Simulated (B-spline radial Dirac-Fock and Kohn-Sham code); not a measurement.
**Electron momentum distribution of Md⁹¹⁺: Compton profiles**

System: the Md⁹¹⁺ ion, [He] 2s2 2p6.

Calculated with a radial finite-basis atomic code, using the impulse approximation on Dirac-Fock orbitals of the configuration average with a finite nucleus. pz is in atomic units of momentum; subshell profiles are per electron, for a selection of subshells; open shells are spread over both j values by their weights.

| pz | J total | J 2s1/2 | J 2p1/2 | J 2p3/2 |
| --- | --- | --- | --- | --- |
| 0 | 0.1328 | 0.0226 | 0.0107 | 0.0133 |
| 2 | 0.1324 | 0.0224 | 0.0107 | 0.0133 |
| 2.8 | 0.1320 | 0.0222 | 0.0107 | 0.0133 |
| 3.9 | 0.1312 | 0.0219 | 0.0107 | 0.0133 |
| 5.4 | 0.1298 | 0.0212 | 0.0107 | 0.0133 |
| 7.5 | 0.1271 | 0.0200 | 0.0107 | 0.0133 |
| 11 | 0.1208 | 0.0175 | 0.0106 | 0.0131 |
| 15 | 0.1112 | 0.0141 | 0.0104 | 0.0126 |
| 20 | 0.09673 | 0.00987 | 0.00981 | 0.0114 |
| 28 | 0.07214 | 0.00477 | 0.00832 | 0.00878 |
| 40 | 0.04258 | 0.00134 | 0.00560 | 0.00484 |
| 55 | 0.02219 | 0.000566 | 0.00295 | 0.00195 |

J(0) = 0.1328. The 2p3/2 subshell gives the largest part, 40 %.

Mean momentum ⟨p⟩ by subshell (a.u.): 1s1/2 135, 2s1/2 48.7, 2p1/2 62.3, 2p3/2 47.0.
